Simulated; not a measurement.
Reactions of C$_{2}$H$_{9}$NSi$_{2}$, SMILES `C=C[SiH2]N[SiH3]`.

Calculated with an electronic-structure code (gas phase, PBE0-D4/def2-TZVP geometries, no zero-point term in ΔE). CCSD(T)/CBS adds triple-zeta CCSD(T) − MP2 to the extrapolated MP2 energy (def2 sets, frozen cores). This one scheme is used for every species. Double bonds are as drawn, so ΔE can hold a change between cis and trans. DFT in def2-TZVPP. def2 core potentials past Kr. For Br, Ge, Se, Sn outer-core shells are correlated without core-valence functions, which leaves a few kJ/mol of doubt a bond. Scalar relativity is left out up to krypton. One conformer a species, not always the lowest.

| reaction | CCSD(T)/CBS(def2) (kJ/mol) |
| --- | --- |
| `C=C[SiH2]N[SiH3]` + `C#CC(=O)S` → `C=C[SiH2]C(=O)S` + `C#CN[SiH3]` | 103 |
| `C=C[SiH2]N[SiH3]` + `N[Si](N)(Br)Br` → `[SiH3]N[SiH2]Br` + `C=C[Si](N)(N)Br` | -10 |
| `C=C[SiH2]N[SiH3]` + `O[SiH](F)F` → `C=C[SiH2]O[SiH](F)F` + `N[SiH3]` | -49 |
| `C=C[SiH2]N[SiH3]` + `[Cl][SnH]([Cl])[SeH]` → `[SiH3]N[SiH2][SeH]` + `C=[CH][SnH]([Cl])[Cl]` | ? |
| `C=C[SiH2]N[SiH3]` + `[F][GeH3]` → `F[SiH2]N[SiH3]` + `C=[CH][GeH3]` | -87 |
| `C=C[SiH2]N[SiH3]` + `C[Si](O)(O)Cl` → `O[Si](O)([SiH3])Cl` + `C=C[SiH2]NC` | 162 |
| `C=C[SiH2]N[SiH3]` + `[CH3][AlH][CH2][GeH3]` → `C=C[SiH2][GeH3]` + `[CH3][AlH][CH2]N[SiH3]` | ? |
| `C=C[SiH2]N[SiH3]` + `O[SiH2]/C=C\[SiH2]O` → `C=C[SiH2]N[SiH2]O` + `O[SiH2]/C=C/[SiH3]` | -15 |
| `C=C[SiH2]N[SiH3]` + `C[SiH2]O` → `C=CO[SiH2]C` + `[SiH3]N[SiH3]` | ? |
| `C=C[SiH2]N[SiH3]` + `[SiH3]S` → `C=CS[SiH3]` + `[SiH3]N[SiH3]` | 49 |

(1) Fill in the missing values. (Best estimate.)

Largest T1 diagnostic: 0.017, for `C#CC(=O)S`.

Answers

(1) Computed: `C=C[SiH2]N[SiH3]` + `[Cl][SnH]([Cl])[SeH]` → `[SiH3]N[SiH2][SeH]` + `C=[CH][SnH]([Cl])[Cl]`: +18.2 kJ/mol; `C=C[SiH2]N[SiH3]` + `[CH3][AlH][CH2][GeH3]` → `C=C[SiH2][GeH3]` + `[CH3][AlH][CH2]N[SiH3]`: +132.5 kJ/mol; `C=C[SiH2]N[SiH3]` + `C[SiH2]O` → `C=CO[SiH2]C` + `[SiH3]N[SiH3]`: +69.6 kJ/mol.

Wall-clock times of runs on species here (5 to 15 atoms): PBE0-D4/def2-TZVPP single point (30 runs), 0.6 to 51 s each on 2 to 4 threads, plus one NVIDIA H100 GPU for 5 of the runs; PBE0-D4/def2-TZVP vibrational analysis (22 runs), 15 s to 9 min each on 2 to 4 threads, plus one NVIDIA H100 GPU for 2 of the runs. They ran on various AMD EPYC, Arm Neoverse and Intel Xeon processors (where recorded). Some hosts and some GPUs were shared, and the program was a development build.
